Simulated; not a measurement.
Geometry optimisation, DFT PBE, scalar-relativistic, plane waves, PAW.

input.yaml

```yaml
crystal:
  lattice:
    - [7.67918, 0.0, 0.0]
    - [0.0, 7.67918, 0.0]
    - [0.0, 0.0, 20.254362]
  atoms:
    - { symbol: H, position: [0.409392, 0.0, 0.0493721] }
    - { symbol: H, position: [0.090608, 0.0, 0.0493721] }
    - { symbol: H, position: [0.909392, 0.0, 0.0493721] }
    - { symbol: H, position: [0.590608, 0.0, 0.0493721] }
    - { symbol: H, position: [0.409392, 0.5, 0.0493721] }
    - { symbol: H, position: [0.090608, 0.5, 0.0493721] }
    - { symbol: H, position: [0.909392, 0.5, 0.0493721] }
    - { symbol: H, position: [0.590608, 0.5, 0.0493721] }
    - { symbol: Si, position: [0.25, 0.0, 0.0921036] }
    - { symbol: Si, position: [0.75, 0.0, 0.0921036] }
    - { symbol: Si, position: [0.25, 0.5, 0.0921036] }
    - { symbol: Si, position: [0.75, 0.5, 0.0921036] }
    - { symbol: Si, position: [0.25, 0.25, 0.1591262] }
    - { symbol: Si, position: [0.75, 0.25, 0.1591262] }
    - { symbol: Si, position: [0.25, 0.75, 0.1591262] }
    - { symbol: Si, position: [0.75, 0.75, 0.1591262] }
    - { symbol: Si, position: [0.0, 0.25, 0.2261488] }
    - { symbol: Si, position: [0.5, 0.25, 0.2261488] }
    - { symbol: Si, position: [0.0, 0.75, 0.2261488] }
    - { symbol: Si, position: [0.5, 0.75, 0.2261488] }
    - { symbol: Si, position: [0.0, 0.0, 0.2931714] }
    - { symbol: Si, position: [0.5, 0.0, 0.2931714] }
    - { symbol: Si, position: [0.0, 0.5, 0.2931714] }
    - { symbol: Si, position: [0.5, 0.5, 0.2931714] }
    - { symbol: Si, position: [0.25, 0.0969069, 0.3582191] }
    - { symbol: Si, position: [0.75, 0.0969069, 0.3582191] }
    - { symbol: Si, position: [0.25, 0.4030931, 0.3404452] }
    - { symbol: Si, position: [0.75, 0.4030931, 0.3404452] }
    - { symbol: H, position: [0.25, 0.4689802, 0.407535] }
    - { symbol: H, position: [0.75, 0.4689802, 0.407535] }
    - { symbol: "N", position: [0.7557238, 0.2834156, 0.467769] }
    - { symbol: F, position: [0.6195366, 0.3986597, 0.4779149] }
    - { symbol: F, position: [0.7240159, 0.1078554, 0.4779149] }
    - { symbol: F, position: [0.9236188, 0.3437315, 0.4779149] }
basis:
  ecutwfc: 420.0
kpoints:
  mp_grid: { grid: [2, 2, 1] }
hamiltonian:
  xc: pbe
  pseudopotentials: { kind: paw, paw: { folder: soft_1 } }
scf:
  occupations: { method: fermi_dirac, width: 0.05 }
  lower_state_search: "off"
relax:
  f_tol: 0.03
  max_steps: 60
  adjacent_minimum: "off"
  constraints: [{ sites: [0, 1, 2, 3, 4, 5, 6, 7, 8, 9, 10, 11] }]
```

Command:

```bash
$ dft run input.yaml --threads 2 --pin off --max-ram 5120MiB --backend cpu --events-out ev --progress --plain --runs-dir out
```

Q: Where does it end, and by what steps?

A: It converged. The force dipped under the threshold on the way, but the program's further checks kept it going. Limits of this set-up: coarse k mesh, thin slab, slab without dipole correction, no dispersion correction for a molecule that may bind weakly, a typed lattice constant that wasn't relaxed here. After 15 steps the energy has fallen by 4.717 eV; F33 moved furthest, 2.24 Å.

| step | energy less start (eV) | largest force component (eV/Å) | accepted |
| --- | --- | --- | --- |
| 0 | 0.0000 | 5.551 | yes |
| 1 | -2.2813 | 2.003 | yes |
| 2 | -3.2148 | 2.397 | yes |
| 3 | -3.8380 | 1.513 | yes |
| 4 | -4.2065 | 0.523 | yes |
| 5 | -4.4330 | 0.373 | yes |
| 6 | -4.5496 | 0.206 | yes |
| 7 | -4.6142 | 0.109 | yes |
| 8 | -4.6552 | 0.171 | yes |
| 9 | -4.6864 | 0.062 | yes |
| 10 | -4.7026 | 0.065 | yes |
| 11 | -4.7110 | 0.043 | yes |
| 12 | -4.7142 | 0.020 | yes |
| 13 | -4.7154 | 0.018 | yes |
| 14 | -4.7160 | 0.013 | yes |
| 15 | -4.7169 | 0.019 | yes |

```xyz
34
Lattice="7.6792 0.0000 0.0000 0.0000 7.6792 0.0000 0.0000 0.0000 20.2544" Properties=species:S:1:pos:R:3
H 3.144 0.000 1.000
H 0.696 0.000 1.000
H 6.983 0.000 1.000
H 4.535 0.000 1.000
H 3.144 3.840 1.000
H 0.696 3.840 1.000
H 6.983 3.840 1.000
H 4.535 3.840 1.000
Si 1.920 0.000 1.865
Si 5.759 0.000 1.865
Si 1.920 3.840 1.865
Si 5.759 3.840 1.865
Si 1.911 1.912 3.172
Si 5.753 1.924 3.161
Si 1.924 5.757 3.262
Si 5.764 5.766 3.284
Si -0.022 1.938 4.503
Si 3.844 1.939 4.493
Si 0.020 5.771 4.684
Si 3.830 5.770 4.682
Si 0.180 0.074 6.002
Si 3.704 0.081 5.986
Si 0.052 3.770 5.967
Si 3.794 3.768 5.963
Si 1.945 0.619 7.543
Si 5.783 0.831 6.653
Si 1.925 3.059 7.219
Si 5.763 3.182 7.105
H 1.924 3.742 8.559
H 5.758 3.464 8.580
N 5.711 0.562 10.586
F 4.762 1.434 11.129
F 5.628 -0.530 11.454
F 6.911 1.158 10.987
```

Whether the end is a true minimum wasn't checked by a vibrational analysis.

Time of the run: 3.2 min on 2 threads of Arm Neoverse V2, on a shared host, peak memory 1.7 GiB.
